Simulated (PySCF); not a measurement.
# TiBH2Cl3O3

The system: TiBH2Cl3O3, a molecule; neutral, singlet. The structure, one conformer, was relaxed in the gas phase by PBE0-D3(BJ)/def2-SVP. No frequency run checks that it is a minimum.

SMILES: OB(O)[O][Ti]([Cl])([Cl])[Cl]

```xyz
10

O    -0.944    1.885    0.112
B    -0.962    0.690    0.730
O    -1.798    0.469    1.764
O    -0.109   -0.347    0.298
Ti    1.115   -0.931   -0.775
Cl    0.357   -2.608   -1.927
Cl    1.529    0.784   -2.072
Cl    2.880   -1.472    0.364
H    -0.313    1.924   -0.617
H    -1.714   -0.419    2.124
```
Atoms count from 1 in this order.

Shieldings: GIAO PBE0/pcSseg-1. Shifts are against computed references at the same level: H TMS (σ 31.27 ppm). Core levels by delta-SCF with SCAN, pcX-2 on the ionised atom and pcseg-1 elsewhere, spin-free X2C (2p3/2 is the spin-free 2p value less a third of a first-order spin-orbit splitting); from the vacuum level, for chosen atoms.

(1) Give the NMR and core-level values of the distinct atoms.

(2) Which of O1, O3, O4 holds its core electrons tightest, and by how much against the loosest?

(3) By CAM-B3LYP/def2-SVPD (TDDFT singlets, Tamm-Dancoff triplets, ionisation by delta-SCF), where does absorption start, and what does vertical ionisation take?

## Answers

(1) 
```tsv
atoms	bonded to	σ (ppm)	δ (ppm)	core level (eV)
O1	1 B + 1 H	238.3	-	1s 539.51
B2	3 O	84.2	-	1s 198.99
O3	1 B + 1 H	254.0	-	1s 539.63
O4	1 B + 1 Ti	-169.1	-	1s 538.80
Ti5	3 Cl + 1 O	-678.0	-	-
Cl6 Cl8	1 Ti	109.9	-	2p3/2 205.97
Cl7	1 Ti	202.6	-	-
H9	1 O	26.53	4.74	-
H10	1 O	28.54	2.73	-
```

Values are those of this one static structure; atoms that internal rotation interchanges would show their mean in an NMR spectrum.

(2) O3 (bonded to 1 B + 1 H), by 0.84 eV over O4 (bonded to 1 B + 1 Ti).

(3) The lowest singlet lies at 4.58 eV (f 0.003), the strongest of the first 6 at 4.96 eV (f 0.030), the lowest triplet at 4.33 eV; vertical ionisation takes 11.78 eV.

The 3 runs behind this took 3 min in all, one thread each of AMD EPYC 9R45 96-Core on a shared host, launched as `OMP_NUM_THREADS=1 python cluster_run.py task.json out`.
